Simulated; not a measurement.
Hs II, 107 electrons, occupied as [Rn] 5f14 6d5 7s2.

Calculated with a radial shooting solver on a logarithmic mesh with Libxc functionals: Dirac Kohn-Sham, exchange-only PBE, spin-unpolarised, spherical densities, point nucleus; open shells are shared between the two j in proportion to 2j + 1.

Energy parts (eV):
| part | energy |
|---|---|
| total | -1168934.85 |
| kinetic | 1633052.16 |
| electron-nucleus | -3204802.26 |
| Hartree | 420430.07 |
| exchange | -17614.81 |

Orbitals (lengths in bohr, moments of r in powers of bohr):
orbital	occ.	eigenvalue (eV)	<r^4>
1s1/2	2	-174507.1	7.715e-08
2s1/2	2	-34840.87	9.520e-06
2p1/2	2	-33711.79	5.138e-06
2p3/2	4	-24844.52	0.00001386
3s1/2	2	-9232.822	0.0003422
3p1/2	2	-8731.061	0.0002817
3p3/2	4	-6603.912	0.0005764
3d3/2	4	-5884.267	0.0003497
3d5/2	6	-5506.146	0.0004210
4s1/2	2	-2581.570	0.006500
4p1/2	2	-2347.772	0.006380
4p3/2	4	-1750.821	0.01186
4d3/2	4	-1404.886	0.01141
4d5/2	6	-1305.330	0.01330
4f5/2	6	-850.2407	0.01129
4f7/2	8	-821.4186	0.01213
5s1/2	2	-646.1589	0.09785
5p1/2	2	-545.8947	0.1097
5p3/2	4	-380.4061	0.2052
5d3/2	4	-239.5012	0.2856
5d5/2	6	-215.7532	0.3380
5f5/2	6	-53.3683	0.9697
5f7/2	8	-48.8829	1.087
6s1/2	2	-113.4075	1.940
6p1/2	2	-80.0693	2.788
6p3/2	4	-49.3459	6.394
6d3/2	2	-14.3494	30.74
6d5/2	3	-12.2451	42.73
7s1/2	2	-14.8789	92.33
7p1/2	0	-8.7283	238.6
7p3/2	0	-6.2224	590.1

The highest occupied level is 6d5/2 at -12.245 eV. The density falls to 0.001 e/bohr^3 at r = 4.37 bohr. For comparison, the ionisation energy in NIST's Atomic Spectra Database is 18.2 eV (semi-empirical). In exact Kohn-Sham theory the highest level is minus the ionisation energy, but local and semilocal functionals leave it too shallow, through self-interaction and a potential that decays too fast; potentials with the right tail come closer.

Beside tabulated values, note that spin-unpolarised runs miss the spin-polarisation part of the exchange energy of open shells.

Cost: the calculation behind this took 0.36 s of wall time on one thread (processor not recorded).
